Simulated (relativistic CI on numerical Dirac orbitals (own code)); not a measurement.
Computed by Dirac-Coulomb-Breit CI, KLI orbitals optimised for each configuration, model QED (radiative potential, 1s self-energy scaled to tabulated hydrogen-like ionisation energies), unscaled Slater integrals (own radial code, finite nucleus).

The strongest absorption lines from the ground level of an ion, among the configurations computed and to levels below about 26100 eV (vacuum wavelength in nm, gf): 0.04792 (0.22), 0.05857 (0.46), 0.05870 (0.2), 0.06013 (0.86), 0.06278 (0.28), 0.07701 (2.2), 0.07868 (0.15), 0.08889 (0.21).

(1) Which ion is it?
A. Cm⁸⁴⁺
B. Cm⁸⁶⁺
C. Pb⁷²⁺
D. Lr⁹³⁺

## Answers

(1) B. Cm⁸⁶⁺ has 10 electrons and the ground level 2s2 2p6 1S_0; the strongest line goes to 2s2 2p5 3d 1P°_1. The pattern of lines fixes the number of electrons, and along that sequence the line energies rise steadily with the charge (about as its square where n changes within one kind of shell, about linearly where n is kept but much faster in heavy ions where fine structure, which grows about as Z⁴, sets the gap, and irregularly where shells cross), which fixes Z. Configurations outside the model, such as inner-shell arrays, can give stronger lines. At this charge energies of transitions that change n are usually good to better than 1 %, and those within a shell (Δn = 0) to a few per cent.

LS names give the leading component of a level, which can be under half, so a name can repeat, a term be missing and a line seem to break the LS rules.

Run time: the run behind this took 0.83 s on one thread (processor not recorded).
